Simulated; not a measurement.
The numbers below are computed, except where a source is named.
Pu75+, configuration [Ar] 3d1 (the NIST ground configuration).

Code: a radial shooting solver on a logarithmic mesh with Libxc functionals. Model: scalar-relativistic Kohn-Sham, PBEsol, spin-polarised, spherical densities, finite nucleus; open shells are filled with parallel spins first (spin-orbit coupling, left out, can overturn this in heavy ions); Fermi nuclear charge, rms radius 5.8948 fm.

Energy parts (hartree):
total: -22725.9742
kinetic: 28018.3665
electron-nucleus: -52657.3398
Hartree: 2157.8525
exchange-correlation: -244.8535

Orbitals (lengths in bohr, moments of r in powers of bohr; <r^-3> diverges for s and p1/2; r(max) is where P^2 peaks):
orbital  occ.  eigenvalue (hartree)  <r^-3>    r(max)      <r>       <r^4>
1s up       1             -4725.718       -  0.007820  0.01323   1.747e-07
1s down     1             -4725.713       -  0.007820  0.01323   1.747e-07
2s up       1             -1077.743       -   0.04660  0.05514  0.00002287
2s down     1             -1077.469       -   0.04660  0.05513  0.00002285
2p up       3             -930.4351   52830   0.03999  0.05153  0.00002093
2p down     3             -930.1972   52860   0.03998  0.05152  0.00002090
3s up       1             -420.0336       -    0.1282   0.1360   0.0006610
3s down     1             -419.6818       -    0.1283   0.1360   0.0006620
3p up       3             -377.9702   14870    0.1300   0.1381   0.0007445
3p down     3             -377.6287   14840    0.1300   0.1382   0.0007459
3d up       1             -348.6610    1667    0.1044   0.1235   0.0005139
3d down     0             -348.2237    1666    0.1045   0.1236   0.0005153
4s up       0             -219.0256       -    0.2596   0.2582    0.007782
4s down     0             -218.8959       -    0.2597   0.2583    0.007795
4p up       0             -202.3317    5879    0.2692   0.2664    0.009062
4p down     0             -202.2075    5871    0.2694   0.2666    0.009079

The highest occupied level is 3d up at -9487.5 eV. The spin density at the nucleus is -87.9 e/bohr^3 (1s -15.2, 2s -262.4, 3s 189.7). Spin moment in Bohr magnetons: 1. The density falls to 0.001 e/bohr^3 at r = 0.46 bohr. For comparison, the ionisation energy in NIST's Atomic Spectra Database is 9700 eV (theoretical). In exact Kohn-Sham theory the highest level is minus the ionisation energy; the functional's error, spin-orbit coupling or QED terms that a run lacks, the filling of open shells and the uncertainty of a tabulated value can all part the two.

Time and hardware: the run behind this took 0.13 s of wall time on one thread (processor not recorded).
